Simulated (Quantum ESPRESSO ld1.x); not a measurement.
Values are calculated unless marked as measured or tabulated.
All-electron atom: Rn3+ in [Hg] 6p3. Level of theory: Dirac Kohn-Sham, LDA (Slater exchange, VWN5 correlation), spin-unpolarised, spherical densities, point nucleus; open shells are shared between the two j in proportion to 2j + 1 (ld1.x of Quantum ESPRESSO 7.5).

Unscreened Slater integrals over Kohn-Sham orbitals (eV). Large and small components are both included. Empty in this configuration: 6d3/2.

\begin{tabular}{lr}
integral & value \\ \hline
F0(6p3/2,6p3/2) & 11.032 \\
F2(6p3/2,6p3/2) & 6.0770 \\
F0(6p3/2,6p1/2) & 11.555 \\
G2(6p3/2,6p1/2) & 6.1202 \\
F0(6p3/2,6s1/2) & 12.107 \\
G1(6p3/2,6s1/2) & 7.3165 \\
F0(6p3/2,5d5/2) & 13.432 \\
F2(6p3/2,5d5/2) & 4.4372 \\
G1(6p3/2,5d5/2) & 1.4609 \\
G3(6p3/2,5d5/2) & 1.3474 \\
F0(6p3/2,6d3/2) & 9.1514 \\
F2(6p3/2,6d3/2) & 4.5679 \\
G1(6p3/2,6d3/2) & 5.1040 \\
G3(6p3/2,6d3/2) & 3.2363 \\
F0(6p1/2,6p1/2) & 12.201 \\
F0(6p1/2,6s1/2) & 12.902 \\
G1(6p1/2,6s1/2) & 8.8009 \\
F0(6p1/2,5d5/2) & 14.645 \\
G3(6p1/2,5d5/2) & 1.9743 \\
F0(6p1/2,6d3/2) & 9.3897 \\
G1(6p1/2,6d3/2) & 4.2001 \\
F0(6s1/2,6s1/2) & 13.787 \\
F0(6s1/2,5d5/2) & 16.162 \\
G2(6s1/2,5d5/2) & 3.2525 \\
F0(6s1/2,6d3/2) & 9.6309 \\
G2(6s1/2,6d3/2) & 2.4232 \\
F0(5d5/2,5d5/2) & 22.574 \\
F2(5d5/2,5d5/2) & 11.918 \\
F4(5d5/2,5d5/2) & 8.0438 \\
F0(5d5/2,6d3/2) & 10.240 \\
F2(5d5/2,6d3/2) & 2.4014 \\
G2(5d5/2,6d3/2) & 0.61311 \\
G4(5d5/2,6d3/2) & 0.52119 \\
F0(6d3/2,6d3/2) & 8.1107 \\
F2(6d3/2,6d3/2) & 4.4359 \\
\end{tabular}

The calculation behind this took 0.96 s of wall time on one thread of Intel Xeon at 2.6 GHz. The host was shared with other jobs, which can slow a run.
